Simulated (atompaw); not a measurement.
**Scattering properties, PAW (atompaw) potential for Sc (Z = 21)**

```
Element                 : Sc
Generator               : atompaw 4.2.0.5
Type                    : PAW
Functional              : LDA (PW92)
Relativity              : scalar-relativistic
Frozen core             : [Ne] 3s2
Valence charge          : 9
Reference configuration : 3p6 3d2 4s1 4p0
Partial waves           : 4s (bound): rc 3.00 bohr; 4s channel at 0.6 Ry: rc 3.00 bohr; 3p (bound): rc 1.70 bohr; 4p (bound, empty): rc 3.00 bohr; 3d (bound): rc 3.00 bohr; 3d channel at 0.2 Ry: rc 3.00 bohr
Local potential         : vpsmatchnc scheme with l = 3 at 0 Ry, radius 2.20 bohr
Core correction         : smooth core density matched at 1.80 bohr
Augmentation charge     : sinc compensation charge, radius 2.30 bohr; PAW radius 3.00 bohr; waves and projectors: custom rrkj gramschmidtortho
```

The phase is arctan(r·u′/u) with u = r·R(r), unwrapped; energies in Ry, scanned from -4 to 5 Ry. A pole is an energy at which the radial function vanishes at the test radius. The pseudo phase is shifted by a multiple of π to meet the all-electron one at the reference energy, and phase errors are pseudo minus all-electron; the curves can meet again beyond the range given. Levels narrower than the energy grid can be missing from the lists of poles.

Problem. For each channel, where are the poles, and over which energies does the pseudopotential scatter like the atom?

Solution.

```tsv
channel	radius (bohr)	reference energy (Ry)	poles, all-electron	poles, pseudo	unbroken range about the reference energy with phases within 0.05 rad	phase error 1 Ry above the reference energy (rad)
s	3.01	-0.27	-3.79, 1.55	1.55	-3.7 to 3.2	-0.000
p	3.01	-0.09	-2.22, 2.31	-2.22, 0.70, 3.55	below 0.2	-1.457
d	3.01	-0.11	0.15, 3.54	0.15, 2.30	below 1.1	-0.010
```

Note: ghost state, extra bound levels that the all-electron valence spectrum of the same l lacks: s at -87.9 eV. A true bound ghost makes a file unfit for plane-wave use.

Phases in the s channel:

| E (Ry) | all-electron | pseudo |
| --- | --- | --- |
| -4.00 | 1.367 | -1.751 |
| -3.76 | -1.685 | -1.758 |
| -3.52 | -1.753 | -1.766 |
| -3.28 | -1.768 | -1.775 |
| -3.04 | -1.780 | -1.784 |
| -2.80 | -1.793 | -1.796 |
| -2.56 | -1.807 | -1.810 |
| -2.32 | -1.824 | -1.826 |
| -2.08 | -1.844 | -1.845 |
| -1.84 | -1.869 | -1.870 |
| -1.60 | -1.901 | -1.902 |
| -1.36 | -1.945 | -1.946 |
| -1.12 | -2.007 | -2.008 |
| -0.88 | -2.104 | -2.104 |
| -0.64 | -2.272 | -2.272 |
| -0.40 | -2.607 | -2.607 |
| -0.16 | -3.255 | -3.255 |
| 0.08 | -3.921 | -3.921 |
| 0.32 | -4.272 | -4.272 |
| 0.56 | -4.449 | -4.449 |
| 0.80 | -4.552 | -4.552 |
| 1.04 | -4.619 | -4.619 |
| 1.28 | -4.668 | -4.669 |
| 1.52 | -4.707 | -4.708 |
| 1.76 | -4.740 | -4.742 |
| 2.00 | -4.770 | -4.773 |
| 2.24 | -4.799 | -4.804 |
| 2.48 | -4.828 | -4.837 |
| 2.72 | -4.861 | -4.875 |
| 2.96 | -4.898 | -4.924 |
| 3.20 | -4.944 | -4.995 |
| 3.44 | -5.007 | -5.116 |
| 3.68 | -5.100 | -5.380 |
| 3.92 | -5.256 | -6.130 |
| 4.16 | -5.563 | -7.106 |
| 4.40 | -6.186 | -7.478 |
| 4.64 | -6.896 | -7.630 |
| 4.88 | -7.280 | -7.713 |

Timing: the atompaw run behind this needed 19 s on one thread (processor not recorded).
